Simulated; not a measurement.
Born–Oppenheimer molecular dynamics of BClF$_{2}$H$_{2}$O (7 atoms, charge 0, multiplicity 1). It starts at the highest image of a converged band, a first-order saddle point between two minima.

Computed with an electronic-structure code, RKS LDA/6-31G*.

```yaml
ensemble: NVE (velocity Verlet)
time_step: 0.5 fs
steps_asked: 200
starting_velocities_drawn_for: 100 K
seed: 7036
```

Frames 0.5 fs apart, positions in Å.

Velocities at 55 fs (Å/ps):

```
B 1.26 -8.78 -1.87
Cl 0.20 5.15 -1.28
F 4.45 2.56 5.99
F -5.71 0.18 4.66
O 0.87 -8.04 -6.82
H 3.56 -10.46 -13.13
H -14.19 -0.43 -14.24
```

```xyz
7
Properties=species:S:1:pos:R:3 time_fs=55 energy_less_start_eV=-0.277 T=529
B 0.035 -0.124 0.228
Cl -0.065 0.254 1.963
F 1.114 0.208 -0.400
F -1.051 0.006 -0.463
O 0.192 -1.914 0.237
H -0.639 -2.140 -0.247
H 0.226 -2.421 1.091
7
Properties=species:S:1:pos:R:3 time_fs=55.5 energy_less_start_eV=-0.292 T=552
B 0.035 -0.129 0.228
Cl -0.065 0.257 1.962
F 1.116 0.210 -0.397
F -1.054 0.006 -0.461
O 0.192 -1.918 0.233
H -0.637 -2.146 -0.253
H 0.218 -2.421 1.083
7
Properties=species:S:1:pos:R:3 time_fs=56 energy_less_start_eV=-0.306 T=574
B 0.036 -0.134 0.227
Cl -0.065 0.259 1.961
F 1.119 0.211 -0.394
F -1.058 0.006 -0.458
O 0.193 -1.922 0.230
H -0.635 -2.152 -0.259
H 0.211 -2.419 1.075
7
Properties=species:S:1:pos:R:3 time_fs=56.5 energy_less_start_eV=-0.319 T=594
B 0.037 -0.138 0.227
Cl -0.065 0.262 1.961
F 1.122 0.213 -0.392
F -1.061 0.006 -0.456
O 0.193 -1.926 0.226
H -0.632 -2.158 -0.264
H 0.203 -2.417 1.068
7
Properties=species:S:1:pos:R:3 time_fs=57 energy_less_start_eV=-0.331 T=612
B 0.038 -0.143 0.227
Cl -0.065 0.265 1.960
F 1.125 0.214 -0.389
F -1.065 0.006 -0.455
O 0.193 -1.929 0.223
H -0.629 -2.164 -0.269
H 0.194 -2.415 1.062
7
Properties=species:S:1:pos:R:3 time_fs=57.5 energy_less_start_eV=-0.342 T=629
B 0.040 -0.148 0.228
Cl -0.065 0.267 1.960
F 1.128 0.216 -0.386
F -1.069 0.006 -0.453
O 0.194 -1.933 0.219
H -0.626 -2.171 -0.274
H 0.186 -2.413 1.057
7
Properties=species:S:1:pos:R:3 time_fs=58 energy_less_start_eV=-0.354 T=647
B 0.041 -0.154 0.228
Cl -0.065 0.270 1.960
F 1.131 0.217 -0.384
F -1.073 0.006 -0.451
O 0.194 -1.937 0.215
H -0.622 -2.178 -0.278
H 0.177 -2.411 1.054
7
Properties=species:S:1:pos:R:3 time_fs=58.5 energy_less_start_eV=-0.366 T=666
B 0.042 -0.159 0.229
Cl -0.065 0.272 1.959
F 1.135 0.219 -0.382
F -1.078 0.006 -0.450
O 0.194 -1.941 0.210
H -0.619 -2.185 -0.283
H 0.168 -2.409 1.054
7
Properties=species:S:1:pos:R:3 time_fs=59 energy_less_start_eV=-0.378 T=684
B 0.044 -0.164 0.230
Cl -0.065 0.275 1.959
F 1.139 0.220 -0.379
F -1.082 0.006 -0.448
O 0.194 -1.944 0.206
H -0.616 -2.192 -0.287
H 0.159 -2.408 1.056
7
Properties=species:S:1:pos:R:3 time_fs=59.5 energy_less_start_eV=-0.388 T=700
B 0.045 -0.170 0.231
Cl -0.065 0.277 1.959
F 1.143 0.222 -0.377
F -1.087 0.006 -0.447
O 0.194 -1.948 0.202
H -0.613 -2.200 -0.292
H 0.150 -2.407 1.060
7
Properties=species:S:1:pos:R:3 time_fs=60 energy_less_start_eV=-0.394 T=710
B 0.047 -0.175 0.232
Cl -0.065 0.280 1.959
F 1.147 0.224 -0.375
F -1.092 0.006 -0.446
O 0.195 -1.951 0.197
H -0.610 -2.208 -0.298
H 0.142 -2.405 1.065
7
Properties=species:S:1:pos:R:3 time_fs=60.5 energy_less_start_eV=-0.397 T=713
B 0.048 -0.180 0.233
Cl -0.064 0.282 1.959
F 1.151 0.225 -0.372
F -1.097 0.005 -0.444
O 0.195 -1.954 0.193
H -0.609 -2.216 -0.304
H 0.133 -2.403 1.071
```

Of the whole run (100 fs, mean temperature of the second half 421 K): The conserved energy stayed within 0.053 meV per atom of its start (net change 0.012 meV per atom), so the integration is sound. The kinetic energy rose, since the run started high on the potential surface and went downhill. A run of 0.1 ps of so small a system gives no equilibrium averages. The orbitals stay closed-shell, which can raise the energy where a bond breaks towards radicals; this wasn't checked here.

The run took 4.8 min on 1 thread of Arm Neoverse V1, on a shared host, peak memory 0.13 GiB.
